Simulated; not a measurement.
Correlation energies from several functionals, in hartree. Species: P [Ne] 3s2 3p3; Fr [Rn] 7s1; Al2+ [Ne] 3s1. All-electron calculation, non-relativistic Kohn-Sham, r2SCAN, spin-polarised, spherical densities, point nucleus; meta-GGA in the generalised Kohn-Sham scheme. Program: a radial shooting solver on a logarithmic mesh with Libxc functionals. Every spin shell is full or empty, so the densities are truly spherical. Functionals are evaluated on that one density, not self-consistently.

functional,P,Fr,Al2+
PW92,-1.1132,-9.0772,-0.87724
PZ,-1.1084,-9.0878,-0.87410
Wigner,-0.68864,-4.6658,-0.54240
Chachiyo,-1.0907,-8.9806,-0.86152
PBEsol,-0.61698,-6.0043,-0.46469
LYP,-0.56708,-4.7025,-0.44285
AM05,-1.0077,-8.5635,-0.79125
TPSS,-0.53143,-5.3660,-0.39437
SCAN,-0.52287,-5.3937,-0.38956
B95,-0.60166,-6.6735,-0.46272
Tao-Mo,-0.47971,-5.2502,-0.35511

Cost: 3 timed runs behind this took 0.1 to 0.3 s of wall time each, on one thread (processor not recorded).
